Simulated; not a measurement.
Results of a calculation; reference values are marked as such.
All-electron atom: Tc0.5- in [Kr] 5s2 4d(up 4.5, down 1) (fractional occupations, a model configuration).

Level of theory: scalar-relativistic Kohn-Sham, PBE, spin-polarised, spherical densities, point nucleus (a radial shooting solver on a logarithmic mesh with Libxc functionals).

Energy parts (Ry):
part                        energy
total                  -8571.48824
kinetic                 8850.76005
electron-nucleus      -20672.22790
Hartree                 3506.86282
exchange-correlation    -256.88321

Orbitals (lengths in bohr, moments of r in powers of bohr; r(max) is where P^2 peaks):
| orbital | occ. | eigenvalue (Ry) | r(max) | <r> | <1/r> |
|---|---|---|---|---|---|
| 1s down | 1 | -1533.455 | 0.02228 | 0.03428 | 44.71 |
| 1s up | 1 | -1533.455 | 0.02228 | 0.03428 | 44.71 |
| 2s up | 1 | -218.4732 | 0.1262 | 0.1496 | 10.09 |
| 2s down | 1 | -218.4430 | 0.1262 | 0.1496 | 10.09 |
| 2p up | 3 | -195.4861 | 0.1008 | 0.1304 | 9.793 |
| 2p down | 3 | -195.4635 | 0.1008 | 0.1304 | 9.794 |
| 3s up | 1 | -37.75389 | 0.3723 | 0.4154 | 3.480 |
| 3s down | 1 | -37.73835 | 0.3724 | 0.4154 | 3.480 |
| 3p up | 3 | -30.20993 | 0.3657 | 0.4164 | 3.312 |
| 3p down | 3 | -30.19227 | 0.3657 | 0.4163 | 3.311 |
| 3d up | 5 | -18.00636 | 0.3114 | 0.3991 | 3.082 |
| 3d down | 5 | -17.97861 | 0.3116 | 0.3990 | 3.082 |
| 4s up | 1 | -5.10384 | 0.9512 | 1.061 | 1.286 |
| 4s down | 1 | -4.95056 | 0.9478 | 1.057 | 1.294 |
| 4p up | 3 | -3.05456 | 1.026 | 1.178 | 1.142 |
| 4p down | 3 | -2.88840 | 1.021 | 1.174 | 1.149 |
| 4d up | 4.5 | -0.24120 | 1.283 | 1.768 | 0.7731 |
| 5s up | 1 | -0.16315 | 2.789 | 3.485 | 0.3710 |
| 5s down | 1 | -0.10387 | 2.973 | 3.826 | 0.3376 |
| 4d down | 1 | -0.08170 | 1.280 | 1.904 | 0.7423 |

The highest occupied level is 4d down at -1.112 eV. The density falls to 0.001 e/bohr^3 at r = 4.97 bohr. Spin moment in Bohr magnetons: 3.5.

The calculation behind this took 0.2 s on one thread (processor not recorded).
